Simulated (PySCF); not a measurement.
Isomers C6H8F2:

A. SMILES C[C@@]12C[C@@H]1[C@@H]2C(F)F
B. `CC(C)=C/C(F)=C/F`
C. `F[C@]12CC[C@](F)(C1)C2`

Spectrum 1. ¹H NMR (300 MHz, computed): δ 2.12 (m, 2H), 1.97 (m, 4H), 1.84 (m, 2H). ¹³C{¹H} NMR (computed): δ 90.4 (C), 49.7 (CH2), 35.6 (CH2).

Spectrum 2. ¹H NMR (300 MHz, computed): δ 5.77 (m, 1H), 2.01 (m, 1H), 1.79 (s, 3H), 1.77 (m, 1H), 1.27 (m, 1H), 1.12 (m, 1H). ¹³C{¹H} NMR (computed): δ 119.2 (CH), 51.1 (CH), 30.8 (CH2), 16.9 (C), 15.3 (CH3), 10.0 (CH).

Spectrum 3. ¹H NMR (300 MHz, computed): δ 6.69 (m, 1H), 5.46 (m, 1H), 2.15 (s, 3H), 1.97 (s, 3H). ¹³C{¹H} NMR (computed): δ 159.7 (C), 147.3 (C), 146.6 (CH), 117.5 (CH), 31.5 (CH3), 21.9 (CH3).

Level of theory: geometry from GFN2-xTB, GIAO PBE0/pcSseg-1 shieldings, in PySCF 2.14.0 with density-fitted response routines (in vacuum, one averaged value for each set of equivalent atoms, relativity neglected, one computed conformer).

Shifts are taken against calculated references (same method and geometry level): ¹H (31.72 ppm), ¹³C (186.93 ppm) vs TMS. Splittings of carbon signals by F and P are missing where no couplings were computed. Where no couplings were computed, multiplicities follow the n + 1 count of equivalent neighbours, and m marks all less simple cases (inequivalent or close neighbours, rings, F or P nearby). Shifts are as computed. Against solution values, carbons near 30 ppm lie about +3 ppm off and those near 130 ppm about +5 ppm. Of 1309 compounds with measured shifts, 239 miss one by over three times the rms of a fit or turn the order of signals round; such compounds aren't used in these exercises.

Match each spectrum to its structure.

## Answers

1–C, 2–A, 3–B.

- Spectrum 1 (C): 3 ¹³C signals; δC 90.4 is a fully substituted sp3 carbon bonded to F; δC 49.7 is an sp3 CH2 in a ring.
- Spectrum 2 (A): 6 ¹³C signals; δC 119.2 is an sp3 CH bonded to 2 F; δC 51.1 is a three-membered-ring carbon.
- Spectrum 3 (B): 6 ¹³C signals; δC 159.7 is a fully substituted alkene carbon; δC 147.3 is a fully substituted alkene carbon.

Run times: 3 timed runs behind this (PBE0/pcSseg-1 NMR shielding; inputs of 16 atoms) took 24 to 54 s of wall time each, on one thread of various Arm Neoverse and Intel Xeon processors. The hosts were shared with other jobs, which can slow a run.
